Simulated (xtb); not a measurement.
xtb input (GFN2-xTB):

```bash
xtb mol.xyz --gfn 2 --ohess tight --chrg 0 --uhf 1
```
mol.xyz:
```
17

C     -2.82656157     0.77016339     0.23532929
C     -1.86645072    -0.26886939    -0.19835271
C     -0.40399933    -0.06685402     0.38628119
C      0.57163842    -1.12359458    -0.10636211
S      2.18421671    -0.97226816     0.63295652
C      2.80200806     0.51712285    -0.22200840
H     -2.43893762     1.74695339    -0.01815581
H     -2.92686298     0.73662783     1.34381385
H     -1.74582011    -0.28133608    -1.36285054
H     -2.17616154    -1.28407074     0.03776088
H     -0.10622341     0.97579309     0.08960051
H     -0.49461239    -0.12868143     1.46201059
H      0.62121455    -1.09043921    -1.18485810
H      0.19472047    -2.15856231     0.11741175
H      3.78570704     0.74950817     0.08403537
H      2.20507757     1.42558106     0.07602139
H      2.69227979     0.40855744    -1.30627813
```

Output:

```
           -------------------------------------------------
          |                Calculation Setup                |
           -------------------------------------------------

           -------------------------------------------------
          |                 G F N 2 - x T B                 |
           -------------------------------------------------

        Reference                      10.1021/acs.jctc.8b01176
      * Hamiltonian:
        H0-scaling (s, p, d)           1.850000    2.230000    2.230000
        zeta-weighting                 0.500000
      * Dispersion:
        s8                             2.700000
        a1                             0.520000
        a2                             5.000000
        s9                             5.000000
      * Repulsion:
        kExp                           1.500000    1.000000
        rExp                           1.000000
      * Coulomb:
        alpha                          2.000000
        third order                    shell-resolved
        anisotropic                    true
        a3                             3.000000
        a5                             4.000000
        cn-shift                       1.200000
        cn-exp                         4.000000
        max-rad                        5.000000

          ...................................................
          :                      SETUP                      :
          :.................................................:
          :  # basis functions                  41          :
          :  # atomic orbitals                  40          :
          :  # shells                           24          :
          :  # electrons                        37          :
          :  max. iterations                   250          :
          :  Hamiltonian                  GFN2-xTB          :
          :  restarted?                      false          :
          :  GBSA solvation                  false          :
          :  PC potential                    false          :
          :  electronic temp.          300.0000000     K    :
          :  accuracy                    1.0000000          :
          :  -> integral cutoff          0.2500000E+02      :
          :  -> integral neglect         0.1000000E-07      :
          :  -> SCF convergence          0.1000000E-05 Eh   :
          :  -> wf. convergence          0.1000000E-03 e    :
          :  Broyden damping             0.4000000          :
          :  net charge                          0          :
          :  unpaired electrons                  1          :
          ...................................................

 iter      E             dE          RMSdq      gap      omega  full diag
   1    -19.6247026 -0.196247E+02  0.384E+00    3.86       0.0  T
   2    -19.6710975 -0.463949E-01  0.212E+00    3.92       1.0  T
   3    -19.6726201 -0.152254E-02  0.860E-01    3.81       1.0  T
   4    -19.6730029 -0.382884E-03  0.323E-01    3.53       1.0  T
   5    -19.6729940  0.892390E-05  0.143E-01    3.70       1.0  T
   6    -19.6731474 -0.153339E-03  0.449E-02    3.61       1.0  T
[...]
           -------------------------------------------------
Molecule has no symmetry elements
It seems to be the C1 point group
 projected vibrational frequencies (cm⁻¹)
eigval :       -0.00    -0.00    -0.00     0.00     0.00     0.00
eigval :       52.17    74.34   109.25   115.82   137.74   172.52
eigval :      250.93   339.99   357.95   527.49   719.85   749.95
eigval :      763.23   796.65   891.81   940.60   952.00   985.80
eigval :     1059.03  1062.70  1137.08  1178.31  1208.62  1252.43
eigval :     1267.55  1277.14  1313.40  1320.21  1403.58  1442.44
eigval :     1448.42  1456.95  1478.16  1485.52  2943.28  2961.96
eigval :     2966.66  2981.83  2995.61  3000.85  3022.64  3028.56
eigval :     3064.44  3132.09  3172.79
 reduced masses (amu)
   1: 13.65   2: 16.46   3: 12.68   4: 18.01   5: 19.01   6: 11.93   7:  7.80   8:  8.29
   9:  5.83  10:  2.27  11:  7.21  12: 10.96  13: 10.54  14: 18.38  15:  8.00  16:  5.90
  17: 14.42  18: 16.34  19:  2.84  20:  2.36  21:  3.04  22:  3.10  23:  3.88  24: 10.61
  25:  4.26  26:  9.51  27:  9.47  28:  4.94  29:  2.77  30:  2.92  31:  1.62  32:  3.37
  33:  3.13  34:  2.91  35:  2.53  36:  1.88  37:  1.72  38:  1.64  39:  2.38  40:  1.92
  41:  1.74  42:  1.70  43:  1.78  44:  1.84  45:  1.64  46:  1.73  47:  1.50  48:  1.89
  49:  1.79  50:  1.44  51:  2.14
 IR intensities (km·mol⁻¹)
   1:  0.79   2:  0.03   3:  0.09   4:  0.12   5:  0.66   6:  1.00   7:  2.06   8:  1.54
   9:  0.18  10:  0.10  11:  0.44  12:  5.32  13:  0.40  14:  2.58  15:  5.73  16: 61.80
  17:  3.04  18:  5.58  19: 10.70  20:  0.80  21:  0.26  22:  0.66  23:  8.55  24:  1.94
  25:  9.66  26:  1.53  27:  2.56  28:  0.99  29:  3.12  30:  2.02  31:  1.21  32: 13.48
  33:  0.73  34:  1.05  35:  3.12  36:  2.75  37:  4.75  38:  5.92  39:  0.25  40:  0.30
  41: 27.89  42: 15.39  43: 15.91  44: 35.92  45: 31.33  46: 26.16  47: 10.14  48: 11.50
  49:  3.98  50: 19.62  51: 37.08
 Raman intensities (Ä⁴*amu⁻¹)
   1:  0.00   2:  0.00   3:  0.00   4:  0.00   5:  0.00   6:  0.00   7:  0.00   8:  0.00
   9:  0.00  10:  0.00  11:  0.00  12:  0.00  13:  0.00  14:  0.00  15:  0.00  16:  0.00
  17:  0.00  18:  0.00  19:  0.00  20:  0.00  21:  0.00  22:  0.00  23:  0.00  24:  0.00
  25:  0.00  26:  0.00  27:  0.00  28:  0.00  29:  0.00  30:  0.00  31:  0.00  32:  0.00
  33:  0.00  34:  0.00  35:  0.00  36:  0.00  37:  0.00  38:  0.00  39:  0.00  40:  0.00
  41:  0.00  42:  0.00  43:  0.00  44:  0.00  45:  0.00  46:  0.00  47:  0.00  48:  0.00
  49:  0.00  50:  0.00  51:  0.00
 output can be read by thermo (or use thermo option).
 writing <g98.out> molden fake output.
 recommended (thermochemical) frequency scaling factor: 1.0
           -------------------------------------------------
          |             Thermodynamic Functions             |
           -------------------------------------------------

c1  symmetry found (for desy threshold:  0.10E+00) used in thermo

          ...................................................
          :                      SETUP                      :
          :.................................................:
          :  # frequencies                          45      :
          :  # imaginary freq.                       0      :
          :  linear?                             false      :
          :  only rotor calc.                    false      :
          :  symmetry                               c1      :
          :  rotational number                       1      :
          :  scaling factor                  1.0000000      :
          :  rotor cutoff                   50.0000000 cm⁻¹ :
          :  imag. cutoff                  -20.0000000 cm⁻¹ :
          :.................................................:

    mode    ω/cm⁻¹     T·S(HO)/kcal·mol⁻¹    T·S(FR)/kcal·mol⁻¹   T·S(vib)
   ------------------------------------------------------------------------
       1     52.17    -1.41126 ( 54.24%)    -1.04368 ( 45.76%)    -1.24305
       2     74.34    -1.20307 ( 83.01%)    -0.93887 ( 16.99%)    -1.15818
       3    109.25    -0.97858 ( 95.80%)    -0.82487 (  4.20%)    -0.97212
       4    115.82    -0.94484 ( 96.64%)    -0.80758 (  3.36%)    -0.94023
       5    137.74    -0.84526 ( 98.29%)    -0.75624 (  1.71%)    -0.84374
Note: The following floating-point exceptions are signalling: IEEE_UNDERFLOW_FLAG IEEE_DENORMAL
normal termination of xtb
       6    172.52    -0.71791 ( 99.30%)    -0.68958 (  0.70%)    -0.71771
       7    250.93    -0.51402 ( 99.84%)    -0.57860 (  0.16%)    -0.51412
   ------------------------------------------------------------------------

   temp. (K)  partition function   enthalpy   heat capacity  entropy
                                   cal/mol     cal/K/mol   cal/K/mol   J/K/mol
 298.15  VIB   871.                 4069.562     24.301     26.345
         ROT  0.300E+06              888.752      2.981     28.040
         INT  0.261E+09             4958.314     27.282     54.385
         TR   0.101E+28             1481.254      4.968     39.794
         TOT                        6439.5680    32.2500    94.1786   394.0434

       T/K    H(0)-H(T)+PV         H(T)/Eh          T*S/Eh         G(T)/Eh
   ------------------------------------------------------------------------
    298.15    0.102621E-01    0.153787E+00    0.447473E-01    0.109040E+00
   ------------------------------------------------------------------------

         :::::::::::::::::::::::::::::::::::::::::::::::::::::
         ::                  THERMODYNAMIC                  ::
         :::::::::::::::::::::::::::::::::::::::::::::::::::::
         :: total free energy         -19.356523224528 Eh   ::
         ::.................................................::
         :: total energy              -19.465563307439 Eh   ::
         :: zero point energy           0.143525280726 Eh   ::
         :: G(RRHO) w/o ZPVE           -0.034485197815 Eh   ::
         :: G(RRHO) contrib.            0.109040082911 Eh   ::
         :::::::::::::::::::::::::::::::::::::::::::::::::::::

optimized geometry written to: xtbopt.xyz

           -------------------------------------------------
          | TOTAL ENERGY              -19.465563307439 Eh   |
          | TOTAL ENTHALPY            -19.311775921841 Eh   |
          | TOTAL FREE ENERGY         -19.356523224528 Eh   |
          | GRADIENT NORM               0.000212949533 Eh/α |
          | HOMO-LUMO GAP               3.159587650664 eV   |
           -------------------------------------------------

------------------------------------------------------------------------
------------------------------------------------------------------------
 total:
 SCF:
 ANC optimizer:
 analytical hessian:
```
